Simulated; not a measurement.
C₂H₁₂CoN₆, that is trans-[Co(CN)2(NH3)4]+ with one electron more, relaxed as a doublet with UKS r2SCAN-D4/def2-SVP, starting from the r2SCAN-D4/def2-SVP geometry of the charge +1 singlet. Force threshold 0.03 eV/Å.

The name describes the singlet; other states may take another shape.

Start:

```
atom   x (Å)   y (Å)   z (Å)
 Co1   0.000   0.000   0.000
  C2   1.797  -0.098   0.620
  N3   2.899  -0.162   1.008
  C4  -1.797   0.097  -0.619
  N5  -2.902   0.162  -1.001
  N6  -0.570  -1.159   1.498
  H7  -1.554  -1.012   1.743
  H8   0.007  -1.010   2.332
  H9  -0.484  -2.157   1.289
 N10   0.585   1.158  -1.493
 H11  -0.066   1.121  -2.284
 H12   1.522   0.908  -1.823
 H13   0.650   2.146  -1.232
 N14   0.292  -1.599  -1.127
 H15   1.059  -2.182  -0.774
 H16   0.539  -1.370  -2.094
 H17  -0.554  -2.173  -1.198
 N18  -0.307   1.600   1.120
 H19  -0.975   2.245   0.686
 H20   0.564   2.105   1.314
 H21  -0.706   1.378   2.036
```

```tsv
step	energy (eV)	largest force component (eV/Å)	SCF passes
1	-48818.6889	1.454	41
2	-48819.0836	0.766	25
3	-48819.0902	2.895	35
4	-48819.2083	0.188	33
5	-48819.2120	0.018	28
```

Force components are those of the run's own axes.

End:

```xyz
21

Co    0.000   -0.001    0.000
C     1.789   -0.098    0.617
N     2.897   -0.161    1.005
C    -1.789    0.098   -0.616
N    -2.899    0.163   -0.999
N    -0.622   -1.257    1.621
H    -1.602   -1.108    1.867
H    -0.052   -1.106    2.456
H    -0.536   -2.253    1.410
N     0.629    1.257   -1.618
H    -0.019    1.216   -2.407
H     1.561    1.006   -1.953
H     0.691    2.243   -1.357
N     0.322   -1.733   -1.221
H     1.083   -2.316   -0.866
H     0.572   -1.501   -2.184
H    -0.520   -2.309   -1.291
N    -0.329    1.733    1.217
H    -0.989    2.380    0.781
H     0.540    2.236    1.407
H    -0.728    1.511    2.131
```

By distances, no bond broke or formed. The bond that changes most is Co1–N10, from 1.98 to 2.14 Å (atoms count from 1).

No frequencies were taken in this run, so the end may be a saddle point.

Run time 56 s (4 threads of Arm Neoverse V2 on a shared host).
